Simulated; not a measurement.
2,4,6-triphenyltriazine (C₂₁H₁₅N₃) was relaxed with r2SCAN-D4 (def2-SVP) in these states: charge +1 doublet, charge -1 doublet, neutral singlet. The geometries follow in no particular order.

Single mean-field runs in def2-SVP are fitted with def2-universal-jkfit.

A:

```xyz
39

C    -3.225   -2.255   -3.979
C    -1.831   -2.343   -4.073
C    -1.026   -1.782   -3.083
C    -1.609   -1.125   -1.985
C    -0.756   -0.529   -0.932
N     0.573   -0.641   -1.063
C     1.306   -0.086   -0.087
C     2.779   -0.184   -0.185
C     3.376   -0.842   -1.275
C     4.764   -0.933   -1.366
C     5.571   -0.369   -0.371
C     4.984    0.287    0.716
C     3.595    0.381    0.811
N     0.788    0.551    0.972
C    -0.550    0.615    1.020
C    -1.171    1.309    2.170
C    -2.570    1.405    2.270
C    -3.152    2.060    3.355
C    -2.346    2.624    4.350
C    -0.953    2.531    4.256
C    -0.366    1.878    3.173
N    -1.361    0.089    0.091
C    -3.009   -1.039   -1.896
C    -3.811   -1.602   -2.889
H    -3.855   -2.695   -4.757
H    -1.371   -2.853   -4.925
H     0.063   -1.841   -3.139
H     2.729   -1.275   -2.042
H     5.222   -1.446   -2.216
H     6.661   -0.442   -0.443
H     5.613    0.728    1.494
H     3.119    0.889    1.651
H    -3.182    0.959    1.484
H    -4.241    2.131    3.426
H    -2.805    3.137    5.201
H    -0.322    2.972    5.034
H     0.719    1.795    3.083
H    -3.448   -0.526   -1.038
H    -4.900   -1.532   -2.813
```

B:

Cartesian coordinates in Å:
```
C 4.812 1.676 2.270
C 4.829 0.739 1.214
C 3.637 0.308 0.634
C 2.414 0.811 1.104
C 1.147 0.365 0.501
N 1.183 -0.519 -0.499
C -0.007 -0.884 -1.004
C -0.015 -1.856 -2.107
C 1.207 -2.376 -2.604
C 1.196 -3.293 -3.644
C -0.030 -3.704 -4.203
C -1.248 -3.192 -3.715
C -1.245 -2.275 -2.676
N -1.190 -0.421 -0.569
C -1.140 0.460 0.434
C -2.399 1.011 0.962
C -2.372 1.949 2.028
C -3.561 2.474 2.534
C -4.782 2.074 1.988
C -4.814 1.141 0.928
C -3.630 0.612 0.418
N 0.007 0.886 1.002
C 2.402 1.753 2.166
C 3.599 2.180 2.742
H 5.754 2.006 2.716
H 5.784 0.349 0.850
H 3.637 -0.416 -0.183
H 2.142 -2.041 -2.153
H 2.134 -3.697 -4.031
H -0.036 -4.427 -5.024
H -2.192 -3.519 -4.158
H -2.174 -1.863 -2.279
H -1.407 2.249 2.440
H -3.535 3.196 3.354
H -5.718 2.481 2.379
H -5.775 0.833 0.507
H -3.642 -0.109 -0.401
H 1.443 2.135 2.520
H 3.584 2.905 3.559
```

C:

Cartesian coordinates in Å:
```
C 1.210 -5.454 0.584
C 0.124 -4.893 1.277
C -0.179 -3.540 1.134
C 0.595 -2.714 0.296
C 0.280 -1.275 0.139
N -0.755 -0.803 0.814
C -1.029 0.527 0.654
C -2.152 1.101 1.368
C -2.966 0.309 2.223
C -4.042 0.865 2.906
C -4.358 2.229 2.770
C -3.560 3.024 1.927
C -2.482 2.478 1.239
N -0.279 1.333 -0.155
C 0.733 0.757 -0.783
C 1.560 1.611 -1.666
C 2.655 1.063 -2.366
C 3.438 1.865 -3.199
C 3.147 3.225 -3.353
C 2.058 3.778 -2.660
C 1.275 2.981 -1.827
N 1.084 -0.555 -0.690
C 1.684 -3.284 -0.396
C 1.985 -4.640 -0.250
H 1.448 -6.517 0.696
H -0.488 -5.521 1.932
H -1.019 -3.083 1.663
H -2.719 -0.751 2.328
H -4.652 0.229 3.558
H -5.206 2.663 3.309
H -3.790 4.089 1.807
H -1.861 3.094 0.584
H 2.863 -0.001 -2.230
H 4.285 1.425 -3.736
H 3.762 3.852 -4.008
H 1.821 4.842 -2.774
H 0.423 3.391 -1.279
H 2.274 -2.630 -1.041
H 2.834 -5.069 -0.794
```

Q: Judge from the bond lengths which geometry belongs to which state (an estimate).

A: A is the neutral singlet (C7–C8 1.480 Å, C7–N14 1.340 Å, N6–C7 1.340 Å); B is the charge +1 doublet (C7–C8 1.470 Å, C7–N14 1.343 Å, N6–C7 1.343 Å); C is the charge -1 doublet (C7–C8 1.449 Å, C7–N14 1.367 Å, N6–C7 1.367 Å).

At r2SCAN-D4/def2-SVP the gap within one spin of the relaxed charge 1 doublet nearly closes, so an electron or hole may be smeared out by delocalisation error. At r2SCAN-D4/def2-SVP the highest occupied level of the relaxed charge -1 doublet lies above zero (up to 0.66 eV). By energy differences its removal costs 0.95 eV (each at its own geometry, to the charge 0 singlet, at PBE0-D4/def2-TZVP).

Run times: 3 timed runs behind this (r2SCAN-D4/def2-SVP relaxation; inputs of 39 atoms) took 27 to 60 s of wall time each, on one NVIDIA H100 GPU, with 2 threads of AMD EPYC 7R13. Launch command: `dft run in.yaml --threads 2 --pin off --events-out ev --progress --plain --max-ram 32768MiB --backend cuda --devices 0, --max-vram 18GiB`. The hosts and some GPUs were shared, so the times are rough. The program was a development build.
